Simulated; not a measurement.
All-electron atom: the uranium ion U2+ in [Rn] 5f4 (the NIST ground configuration).

Method: Dirac Kohn-Sham, PBE, spin-unpolarised, spherical densities, finite nucleus; open shells are shared between the two j in proportion to 2j + 1; Fermi nuclear charge, rms radius 5.8571 fm; computed with a radial shooting solver on a logarithmic mesh with Libxc functionals.

Energy parts (Ry):
total: -56128.4168
kinetic: 68629.3588
electron-nucleus: -144685.2543
Hartree: 20884.0854
exchange-correlation: -956.6067

Orbitals (lengths in bohr, moments of r in powers of bohr; <r^-3> diverges for s and p1/2; r(90%) holds 90 % of the orbital's charge):
| orbital | occ. | eigenvalue (Ry) | <r^4> | r(90%) | <r^-3> | <1/r> |
|---|---|---|---|---|---|---|
| 1s1/2 | 2 | -8500.463 | 1.964e-07 | 0.0253 | - | 122.4 |
| 2s1/2 | 2 | -1588.227 | 0.00002664 | 0.0895 | - | 30.96 |
| 2p1/2 | 2 | -1533.170 | 0.00001520 | 0.0775 | - | 30.95 |
| 2p3/2 | 4 | -1251.910 | 0.00002871 | 0.0910 | 35330 | 22.79 |
| 3s1/2 | 2 | -401.3850 | 0.0009472 | 0.217 | - | 11.27 |
| 3p1/2 | 2 | -375.9741 | 0.0008020 | 0.209 | - | 11.19 |
| 3p3/2 | 4 | -311.1744 | 0.001275 | 0.235 | 8763 | 9.030 |
| 3d3/2 | 4 | -270.3086 | 0.0008070 | 0.210 | 1559 | 8.934 |
| 3d5/2 | 6 | -257.1558 | 0.0009216 | 0.217 | 1200 | 8.498 |
| 4s1/2 | 2 | -102.7277 | 0.01924 | 0.459 | - | 4.831 |
| 4p1/2 | 2 | -91.20453 | 0.01957 | 0.462 | - | 4.724 |
| 4p3/2 | 4 | -74.31396 | 0.02983 | 0.513 | 2310 | 3.983 |
| 4d3/2 | 4 | -55.79440 | 0.03136 | 0.521 | 385.4 | 3.802 |
| 4d5/2 | 6 | -52.68654 | 0.03524 | 0.536 | 288.7 | 3.650 |
| 4f5/2 | 6 | -28.35297 | 0.03778 | 0.546 | 71.15 | 3.382 |
| 4f7/2 | 8 | -27.54352 | 0.03999 | 0.554 | 66.59 | 3.325 |
| 5s1/2 | 2 | -23.29398 | 0.3502 | 0.944 | - | 2.141 |
| 5p1/2 | 2 | -18.81444 | 0.4216 | 0.990 | - | 2.030 |
| 5p3/2 | 4 | -14.82969 | 0.6504 | 1.10 | 542.6 | 1.755 |
| 5d3/2 | 4 | -8.24755 | 1.127 | 1.27 | 74.36 | 1.530 |
| 5d5/2 | 6 | -7.65899 | 1.286 | 1.31 | 54.86 | 1.472 |
| 6s1/2 | 2 | -4.24429 | 8.834 | 2.12 | - | 0.8926 |
| 6p1/2 | 2 | -2.97376 | 14.58 | 2.40 | - | 0.7868 |
| 6p3/2 | 4 | -2.34681 | 25.01 | 2.75 | 81.66 | 0.6737 |
| 5f5/2 | 1.71429 | -1.00654 | 19.77 | 2.52 | 5.338 | 0.8932 |
| 5f7/2 | 2.28571 | -0.94975 | 23.26 | 2.62 | 4.803 | 0.8654 |

The highest occupied level is 5f7/2 at -12.922 eV. The density falls to 0.001 e/bohr^3 at r = 3.86 bohr.

The run behind this took 0.22 s of wall time on one thread (processor not recorded).
